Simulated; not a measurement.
Reaction (redistribution): `[BH2][AlH][O]C` + `[SiH3][CH2][AlH][CH2]Cl` → `[BH2][AlH][CH2][SiH3]` + `C[O][AlH][CH2]Cl`

Isolated molecules relaxed with PBE0-D4/def2-TZVP; ΔE leaves out vibrations. CCSD(T)/CBS is the MP2 limit (def2-TZVPP, def2-QZVPP) plus CCSD(T) − MP2 in def2-TZVPP, frozen cores. Functionals use def2-TZVPP. B3LYP here is the variant with VWN-RPA as its local correlation; programs differ in this. One conformer a species, not always the lowest. Close contacts that the SMILES don't draw, and that count in the energies: Cl···Al 2.48 Å in `[SiH3][CH2][AlH][CH2]Cl`; Cl···Al 2.55 Å in `C[O][AlH][CH2]Cl`.

| level | ΔE (kJ/mol) | difference from CCSD(T)/CBS |
| --- | --- | --- |
| r2SCAN-D4 | 5.4 | -0.8 |
| PBE0-D4 | 5.5 | -0.7 |
| ωB97X-V | 6.1 | -0.1 |
| ωB97M-V | 6.6 | 0.4 |
| B2PLYP | 5.5 | -0.7 |
| r2SCAN | 5.2 | -1.0 |
| PBE0 | 5.1 | -1.1 |
| B3LYP | 4.6 | -1.6 |
| HF/def2-TZVPP | 3.6 | -2.6 |
| MP2/def2-TZVPP | 6.6 | 0.4 |
| CCSD(T)/def2-TZVPP | 6.0 | -0.2 |
| HF/def2-QZVPP | 3.6 | -2.6 |
| SCS-MP2/def2-QZVPP | 6.2 | 0.0 |
| HF/CBS(def2) | 3.6 | -2.6 |
| MP2/CBS(def2) | 6.8 | 0.6 |
| CCSD/CBS(def2) | 5.6 | -0.6 |
| CCSD(T)/CBS | 6.2 | 0 |

Largest T1 diagnostic among the species: 0.012.

CCSD(T)/CBS has its own doubt, a few kJ/mol and more with outer-core shells, so smaller differences from it don't rank the levels.

Wall-clock times of runs on species here (10 to 13 atoms): PBE0-D4/def2-TZVPP single point (4 runs), 1.6 to 4.3 s each on 2 to 4 threads; PBE0-D4/def2-TZVP vibrational analysis (2 runs), 2.2 to 3.5 min each on 2 threads. They ran on various AMD EPYC and Arm Neoverse processors. The hosts were shared, and the program was a development build.
